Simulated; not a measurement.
Reactions of C₄H₃F₃ (`C=C(F)C=C(F)F`).

Program: an electronic-structure code. Geometries: PBE0-D4/def2-TZVP. ΔE: electronic, gas phase. CCSD(T)/CBS is the MP2 limit (def2-TZVPP, def2-QZVPP) plus CCSD(T) − MP2 in def2-TZVPP, frozen cores. This one scheme is used for every species, atoms too. Functionals use def2-TZVPP. Open shells (•) are unrestricted, without spin–orbit coupling. Spin–orbit coupling would lower the free atoms: a little for C, F. One conformer a species, not always the lowest.

| reaction | B2PLYP (kJ/mol) |
| --- | --- |
| `C=C(F)C=C(F)F` → `FC1=CCC1(F)F` | 30 |
| `C=C(F)C=C(F)F` → `FC1C=CC1(F)F` | 32 |
| `C=C(F)C=C(F)F` → 4 C• + 3 F• + 3 H• | 4320 |
| `C=C(F)C=C(F)F` + HCl → `FC(F)=CCl` + `C=CF` | 66 |
| `C=C(F)C=C(F)F` → `FCC#CC(F)F` | 75 |
| `C=C(F)C=C(F)F` → `CC#CC(F)(F)F` | 4 |
| `C=C(F)C=C(F)F` + `N[SiH3]` → `C=C(F)N[SiH3]` + `C=C(F)F` | 4 |
| `C=C(F)C=C(F)F` → `FC1=C(F)C(F)C1` | 61 |
| `C=C(F)C=C(F)F` + H₂ → `C=C(F)/C=C/F` + H–F | -87 |
| `C=C(F)C=C(F)F` + H₂ → `C=CC=C(F)F` + H–F | -94 |

(1) Give the CCSD(T)/CBS values in the same order. (An estimate is asked.)

Largest T1 diagnostic: 0.013, for `C=C(F)C=C(F)F`.

Answers

(1) The calculation gave: 14, 14, 4342, 66, 74, 1, 5, 49, -97, -104 kJ/mol.

Wall times of runs on species here (2 to 11 atoms): CCSD(T)/def2-QZVPP single point (4 runs), 0.15 to 49 s each; PBE0-D4/def2-TZVP vibrational analysis (16 runs), 0.15 s to 3.1 min each. They ran on 2 to 4 threads of various Arm Neoverse and Intel Xeon processors (where recorded). Some hosts were shared with other jobs. The program was a development build.
